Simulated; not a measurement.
# A rate constant, worked out

An elementary step of Si2H4Cl2, singlet (Si₂H₄Cl₂ ([SiH3][SiH]([Cl])[Cl]) → SiCl₂ + SiH₄; Si–Si, Si–H broken or loosened, Si–H formed or tightened). The start structure is the reactant molecule, and the electronic barrier above it is 2.266 eV by CCSD(T) at an estimated basis limit (MP2 extrapolated from triple and quadruple zeta, plus CCSD(T) − MP2 in triple zeta). Program: an electronic-structure code. Basis: def2-TZVPP and def2-QZVPP. Cores are frozen in the correlated methods. Extrapolation: Hartree–Fock as exp(−7.88 √X), correlation as X^−2.97. Harmonic wavenumbers at PBE0-D4/def2-TZVP, in cm⁻¹:

Start: 97, 106, 143, 190, 391, 499, 515, 543, 582, 761, 782, 873, 931, 932, 2223, 2238, 2239, 2246.

Saddle: 436i, 99, 160, 163, 301, 414, 507, 560, 587, 716, 869, 889, 989, 1165, 1500, 2181, 2194, 2268.

**Question.** Work out the transition-state-theory rate constant at 500 K from these numbers alone (harmonic vibrations; rotation, path degeneracy and anharmonicity left out), and the Wigner tunnelling factor. Use 1 cm⁻¹ = 1.2398 × 10⁻⁴ eV and k_B = 8.617 × 10⁻⁵ eV/K.

**Answer.** Zero-point energies, half the sums: start 16291/2 cm⁻¹ = 1.0099 eV; saddle, real modes only, 15562/2 cm⁻¹ = 0.9647 eV.
Barrier with zero-point energy: 2.266 + 0.9647 − 1.0099 = 2.2208 eV.
k_BT = 0.04309 eV, so the barrier is 51.54 k_BT.
Vibrational partition functions from the zero-point level, ln q = −Σ ln(1 − exp(−hν/k_BT)): start 6.527, saddle 5.390.
k = (k_BT/h) exp(ln q‡ − ln q) exp(−E0/k_BT), with log₁₀(k_BT/h in s⁻¹) = 13.02: log₁₀ k = 13.02 + (-1.137 − 51.54)/2.3026 = -9.86, so k ≈ 1 × 10^(-10) s⁻¹.
Wigner factor: 1 + (hν‡/k_BT)²/24 = 1 + (1.25)²/24 = 1.07. A change of 1 kcal/mol (0.043 eV) in the barrier would change k by a factor of 2.7 at this temperature.

T1 diagnostic: at most 0.013.

Losses and insertions of silylenes and their heavier kin drive the gas-phase chemistry of silicon and germanium vapour deposition.

Labels in which every atom is bracketed show which atoms are joined, not bond orders.

For scale, one of the runs: CCSD(T)/def2-TZVPP, 224 basis functions, launched by `dft run in.yaml --threads 4 --pin off --events-out ev --progress --plain --max-ram 9574MiB`. Time: 45 s of wall clock on 4 CPU threads of an Arm Neoverse V2; the host was shared. Peak host memory: 3.1 GiB.
